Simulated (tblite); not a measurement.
Parent: `[N:1]#[C:2][SiH2:3][CH2:4][CH2:5][NH:6][SiH3:7]` with C2–Si3–C4–C5 46°, Si3–C4–C5–N6 56°, C4–C5–N6–Si7 73°, C3H10N2Si2.

The geometries are computed with GFN2-xTB (gas phase). One conformer each, not checked by frequencies here.

```
coordinate of the parent    value
                   N1≡C2  1.146 Å
                  C2–Si3  1.871 Å
                  Si3–C4  1.901 Å
                   C4–C5  1.536 Å
                   C5–N6  1.440 Å
                  N6–Si7  1.718 Å
               N1–C2–Si3   179.0°
               C2–Si3–C4   106.4°
               Si3–C4–C5   113.8°
                C4–C5–N6   114.1°
               C5–N6–Si7   123.3°
```

Problem. How does the shared frame change in `[CH3:1][C:2]#[C:3][SiH2:4][NH:5][CH2:6][CH2:7][SiH2:8][C:9]#[N:10]` with C3–Si4–N5–C6 174°, Si4–N5–C6–C7 -149°, N5–C6–C7–Si8 49°, C6–C7–Si8–C9 171°, C6H12N2Si2? Atoms pair as N1 = N10, C2 = C9, Si3 = Si8, C4 = C7, C5 = C6, N6 = N5, Si7 = Si4 (parent first).

Solution. 
```json
{"parent": "N1≡C2", "relative": "N10≡C9", "value in the relative": "1.146 Å", "change": "0.000"}
{"parent": "C2–Si3", "relative": "C9–Si8", "value in the relative": "1.873 Å", "change": "+0.002"}
{"parent": "Si3–C4", "relative": "Si8–C7", "value in the relative": "1.904 Å", "change": "+0.003"}
{"parent": "C4–C5", "relative": "C7–C6", "value in the relative": "1.526 Å", "change": "-0.010"}
{"parent": "C5–N6", "relative": "C6–N5", "value in the relative": "1.441 Å", "change": "+0.001"}
{"parent": "N6–Si7", "relative": "N5–Si4", "value in the relative": "1.723 Å", "change": "+0.005"}
{"parent": "N1–C2–Si3", "relative": "N10–C9–Si8", "value in the relative": "179.7°", "change": "+0.7"}
{"parent": "C2–Si3–C4", "relative": "C9–Si8–C7", "value in the relative": "105.2°", "change": "-1.2"}
{"parent": "Si3–C4–C5", "relative": "Si8–C7–C6", "value in the relative": "109.9°", "change": "-3.9"}
{"parent": "C4–C5–N6", "relative": "C7–C6–N5", "value in the relative": "110.3°", "change": "-3.8"}
{"parent": "C5–N6–Si7", "relative": "C6–N5–Si4", "value in the relative": "124.0°", "change": "+0.7"}
```

Of the parent's bonds, C4–C5 changes most (-0.010 Å). Bonds of the relative outside the shared frame: C1–C2 1.446, C2≡C3 1.204, C3–Si4 1.843 Å. Point group C1 → C1.

Problem. How does the shared frame change in `[N:1]#[C:2][SiH2:3][CH2:4][CH2:5][NH:6][SiH2:7][OH:8]` with C2–Si3–C4–C5 41°, Si3–C4–C5–N6 41°, C4–C5–N6–Si7 -156°, C5–N6–Si7–O8 173°, N6–Si7–O8–H -61°, C3H10N2OSi2? Atoms pair as N1 = N1, C2 = C2, Si3 = Si3, C4 = C4, C5 = C5, N6 = N6, Si7 = Si7 (parent first).

Solution. 
```json
{"parent": "N1≡C2", "relative": "N1≡C2", "value in the relative": "1.146 Å", "change": "0.000"}
{"parent": "C2–Si3", "relative": "C2–Si3", "value in the relative": "1.867 Å", "change": "-0.004"}
{"parent": "Si3–C4", "relative": "Si3–C4", "value in the relative": "1.904 Å", "change": "+0.003"}
{"parent": "C4–C5", "relative": "C4–C5", "value in the relative": "1.526 Å", "change": "-0.010"}
{"parent": "C5–N6", "relative": "C5–N6", "value in the relative": "1.445 Å", "change": "+0.005"}
{"parent": "N6–Si7", "relative": "N6–Si7", "value in the relative": "1.731 Å", "change": "+0.013"}
{"parent": "N1–C2–Si3", "relative": "N1–C2–Si3", "value in the relative": "179.3°", "change": "+0.3"}
{"parent": "C2–Si3–C4", "relative": "C2–Si3–C4", "value in the relative": "108.7°", "change": "+2.3"}
{"parent": "Si3–C4–C5", "relative": "Si3–C4–C5", "value in the relative": "109.4°", "change": "-4.4"}
{"parent": "C4–C5–N6", "relative": "C4–C5–N6", "value in the relative": "109.6°", "change": "-4.5"}
{"parent": "C5–N6–Si7", "relative": "C5–N6–Si7", "value in the relative": "122.6°", "change": "-0.7"}
```

Of the parent's bonds, N6–Si7 changes most (+0.013 Å). Bonds of the relative outside the shared frame: Si7–O8 1.624 Å. Point group C1 → C1.

Cost: 3 timed runs behind this (GFN2-xTB geometry optimisation; inputs of 17 to 22 atoms) took 0.7 to 2.7 s of wall time each, on one thread of Arm Neoverse V2. The hosts were shared with other jobs.
